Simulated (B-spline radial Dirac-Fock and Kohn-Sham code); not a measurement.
These are calculated numbers from an atomic code on a B-spline grid; the model is ΔSCF Dirac-Fock with Breit, self-energy and vacuum polarisation, finite nucleus, configuration average. Free neutral atoms.

Q: Order these X-ray lines by photon energy, lowest first.
A. Es Lγ2
B. Pb Lβ1
C. Bi Lγ2
D. Fr Lβ3
E. Pt Lβ1
F. Th Lη

A: E (11070.2 eV), B (12612.4 eV), F (14501.2 eV), D (14976.7 eV), C (15580.8 eV), A (25098.7 eV).
